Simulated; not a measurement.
Species: the tennessine ion Ts0.8+. Configuration: [Rn] 5f14 6d10 7s(up 1, down 0.2) 7p5 (fractional occupations, a model configuration). Calculated with a radial shooting solver on a logarithmic mesh with Libxc functionals: scalar-relativistic Kohn-Sham, PBE, spin-polarised, spherical densities, finite nucleus; open shells are filled with parallel spins first (spin-orbit coupling, left out, can overturn this in heavy ions); Fermi nuclear charge, rms radius 6.13 fm (estimated from 0.836 A^(1/3) + 0.57 fm).

Unscreened Slater integrals over Kohn-Sham orbitals (cm^-1). They are taken over the spin-up orbitals.

F0(7p,7p): 74806
F2(7p,7p): 41059
F0(7p,7s): 85629
G1(7p,7s): 41811
F0(7p,6d): 90764
F2(7p,6d): 32016
G1(7p,6d): 12728
G3(7p,6d): 10715
F0(7s,7s): 107050
F0(7s,6d): 120490
G2(7s,6d): 39768
F0(6d,6d): 147150
F2(6d,6d): 79471
F4(6d,6d): 54065

Derived for the open shells (J is the average intra-shell exchange parameter used in DFT+U). 7p: J = F2/5 = 8212 cm^-1.

Cost: the run behind this took 0.37 s of wall time on one thread (processor not recorded).
